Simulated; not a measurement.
Results of a calculation; reference values are marked as such.
Isoelectronic series with 9 electrons, each ion in its NIST ground configuration. Level of theory: scalar-relativistic Kohn-Sham, r2SCAN, spin-unpolarised, spherical densities, finite nucleus; meta-GGA in the generalised Kohn-Sham scheme; Fermi nuclear charge, rms radius of each element as measured or else 0.836 A^(1/3) + 0.57 fm (a radial shooting solver on a logarithmic mesh with Libxc functionals). Total energies (hartree) and orbital eigenvalues (hartree):

| ion | configuration | E (hartree) | 2p | 2s | 1s |
|---|---|---|---|---|---|
| F | [He] 2s2 2p5 | -99.77706 | -0.42467 | -1.16022 | -24.61207 |
| Cl8+ | [He] 2s2 2p5 | -433.65499 | -13.96219 | -16.17267 | -109.3463 |
| Mn16+ | [He] 2s2 2p5 | -1012.31331 | -43.73299 | -47.65301 | -259.6133 |
| As24+ | [He] 2s2 2p5 | -1841.29151 | -89.82176 | -95.97591 | -476.9531 |
| Nb32+ | [He] 2s2 2p5 | -2928.96195 | -152.5002 | -161.8751 | -763.8722 |
| In40+ | [He] 2s2 2p5 | -4286.81730 | -232.1469 | -246.3989 | -1123.871 |
| La48+ | [He] 2s2 2p5 | -5930.1079 | -329.2446 | -350.9784 | -1561.666 |
| Tb56+ | [He] 2s2 2p5 | -7878.7912 | -444.3831 | -477.5372 | -2083.519 |
| Ta64+ | [He] 2s2 2p5 | -10158.8891 | -578.2663 | -628.6570 | -2697.719 |
| Tl72+ | [He] 2s2 2p5 | -12804.9423 | -731.7211 | -807.8589 | -3415.466 |
| Ac80+ | [He] 2s2 2p5 | -15862.8184 | -905.7097 | -1019.986 | -4251.824 |
| Bk88+ | [He] 2s2 2p5 | -19395.8538 | -1101.343 | -1271.935 | -5227.939 |
| Db96+ | [He] 2s2 2p5 | -23492.9688 | -1319.899 | -1573.760 | -6373.828 |

Time and hardware: 13 timed runs behind this took 0.03 to 0.04 s of wall time each (median 0.03 s), on one thread (processor not recorded).
